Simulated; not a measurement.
Species: Pu V. Configuration: [Rn] 5f4. Calculated with a radial shooting solver on a logarithmic mesh with Libxc functionals: Dirac Kohn-Sham, PBEsol, spin-unpolarised, spherical densities, finite nucleus; open shells are shared between the two j in proportion to 2j + 1; Fermi nuclear charge, rms radius 5.8948 fm.

Radial electron density D(r) = 4 pi r^2 rho(r):

| r (bohr) | D(r) (e/bohr) |
|---|---|
| 0.001317 | 36.33 |
| 0.001533 | 43.58 |
| 0.001785 | 51.91 |
| 0.002078 | 61.34 |
| 0.002419 | 71.81 |
| 0.002816 | 83.19 |
| 0.003279 | 95.18 |
| 0.003817 | 107.4 |
| 0.004443 | 119.2 |
| 0.005173 | 129.9 |
| 0.005974 | 138.3 |
| 0.006955 | 144.6 |
| 0.008096 | 147.5 |
| 0.009426 | 146.8 |
| 0.01097 | 143.0 |
| 0.01277 | 137.3 |
| 0.01487 | 131.8 |
| 0.01731 | 129.1 |
| 0.02015 | 131.6 |
| 0.02346 | 140.4 |
| 0.02731 | 154.4 |
| 0.03155 | 169.0 |
| 0.03672 | 180.3 |
| 0.04275 | 182.5 |
| 0.04977 | 174.1 |
| 0.05794 | 159.9 |
| 0.06745 | 149.2 |
| 0.07853 | 150.3 |
| 0.09142 | 163.2 |
| 0.1064 | 176.5 |
| 0.1239 | 175.5 |
| 0.1431 | 156.3 |
| 0.1666 | 128.3 |
| 0.1939 | 111.9 |
| 0.2258 | 116.0 |
| 0.2628 | 128.0 |
| 0.306 | 126.6 |
| 0.3562 | 104.4 |
| 0.4146 | 74.18 |
| 0.4827 | 52.58 |
| 0.562 | 44.10 |
| 0.6542 | 41.10 |
| 0.7555 | 36.23 |
| 0.8796 | 28.27 |
| 1.024 | 20.75 |
| 1.192 | 15.63 |
| 1.388 | 12.16 |
| 1.616 | 8.981 |
| 1.881 | 5.781 |
| 2.189 | 3.074 |
| 2.549 | 1.305 |
| 2.967 | 0.4327 |
| 3.427 | 0.1183 |
| 3.99 | 0.02219 |
| 4.644 | 0.002910 |
| 5.407 | 0.0002568 |

D(r) has 4 maxima, at r = 0.00849, 0.0407, 0.114, 0.282 bohr, and minima at 0.0176, 0.0719, 0.202 bohr, inside which lie 2.09, 10.88, 30.19 electrons.

Cost: the calculation behind this took 0.21 s of wall time on one thread (processor not recorded).
